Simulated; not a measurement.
Consider the redistribution: `C[N](C)[AlH][Cl]` + `C=[CH][GeH3]` → `C=[CH][AlH][Cl]` + `C[N](C)[GeH3]`.

Calculated with an electronic-structure code (gas phase, PBE0-D4/def2-TZVP geometries, no zero-point term in ΔE). CCSD(T)/CBS is the MP2 limit (def2-TZVPP, def2-QZVPP) plus CCSD(T) − MP2 in def2-TZVPP, frozen cores. DFT in def2-TZVPP. B3LYP here is the variant with VWN-RPA as its local correlation; programs differ in this. For Ge outer-core shells are correlated without core-valence functions, which leaves a few kJ/mol of doubt a bond. Scalar relativity is left out up to krypton. Each species was taken in one conformer, which may not be the lowest.

Question: Is it downhill or uphill in electronic energy at CCSD(T)/CBS, and by how much? (Best estimate.)

Answer: the program gave: Uphill: ΔE = +75.3 kJ/mol.

Question: What do these levels give: BLYP-D4, PBE0-D4, CAM-B3LYP-D4, ωB97X-V, B2PLYP, revPBE, PBE0, B3LYP, BHLYP, CCSD/def2-TZVPP, SCS-MP2/def2-QZVPP, MP2/CBS(def2)? (Estimate.)

Answer: Computed: BLYP-D4 75.1, PBE0-D4 74.6, CAM-B3LYP-D4 76.7, ωB97X-V 73.2, B2PLYP 76.4, revPBE 74.4, PBE0 75.3, B3LYP 76.6, BHLYP 75.4, CCSD/def2-TZVPP 75.9, SCS-MP2/def2-QZVPP 74.9, MP2/CBS(def2) 75.5 kJ/mol.

Largest T1 diagnostic among the species: 0.012.

In def2-TZVPP, CCSD(T) changes the Hartree–Fock value by +5.7 kJ/mol (the triples alone add −0.0 kJ/mol) and MP2 changes it by +6.0 kJ/mol. Leaving LDA and LC-ωPBE aside and taking each functional with its dispersion term where it has one, the values, not all of them listed here, spread over 5.3 kJ/mol, from revPBE-D4 to r2SCAN-D4. LDA lies +4.9 kJ/mol from PBE without D4.

Wall times of runs on species here (8 to 13 atoms): revPBE-D4/def2-TZVPP single point (4 runs), 1.9 to 2.8 s each; PBE0-D4/def2-TZVPP single point (4 runs), 2.8 to 3.6 s each; wB97X-V/def2-TZVPP single point (4 runs), 8 to 9.5 s each; PBE0-D4/def2-TZVP vibrational analysis (4 runs), 2 to 3.4 min each. They ran on 2 to 4 threads of Arm Neoverse V1 or Arm Neoverse V2 (where recorded). Some hosts were shared, so the times are rough. The program was a development build.
